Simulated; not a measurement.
Trend from Mg4+ to Ra4+: ionisation energy by Delta-SCF between NIST ground configurations, and size. Method: Dirac Kohn-Sham, PBE, spin-unpolarised, spherical densities, finite nucleus; open shells are shared between the two j in proportion to 2j + 1; Fermi nuclear charge, rms radius of each element as measured or else 0.836 A^(1/3) + 0.57 fm; computed with a radial shooting solver on a logarithmic mesh with Libxc functionals.

| species | configuration | configuration of the ion | IE (eV) | NIST (eV) | kind | outermost | <r> outermost (bohr) |
|---|---|---|---|---|---|---|---|
| Mg4+ | [He] 2s2 2p4 | [He] 2s2 2p3 | 146.36 | 141.33 | semi-emp. | 2s1/2 | 0.649 |
| Ca4+ | [Ne] 3s2 3p4 | [Ne] 3s2 3p3 | 86.689 | 84.3 | semi-emp. | 3p3/2 | 1.16 |
| Sr4+ | [Ar] 3d10 4s2 4p4 | [Ar] 3d10 4s2 4p3 | 72.142 | 71 | semi-emp. | 4p3/2 | 1.45 |
| Ba4+ | [Kr] 4d10 5s2 5p4 | [Kr] 4d10 5s2 5p3 | 60.141 | 58 | theory | 5p3/2 | 1.80 |
| Ra4+ | [Hg] 6p4 | [Hg] 6p3 | 56.005 | 53 | theory | 6p3/2 | 1.99 |

Reference values: NIST Atomic Spectra Database (exp. = measured, semi-emp. = semi-empirical, theory = theoretical value adopted there). Spin polarisation and multiplet splitting are left out, so open shells lie too high by an amount that depends on their filling. Sharing an open shell by 2j + 1 raises it above the true ground level by a part of the spin-orbit splitting, which enters the differences from NIST.

Beside tabulated values, note that spin-unpolarised runs miss the spin-polarisation part of the exchange energy of open shells.

Timing: 10 timed runs behind this needed 0.04 to 0.18 s of wall time each (median 0.11 s), on one thread (processor not recorded).
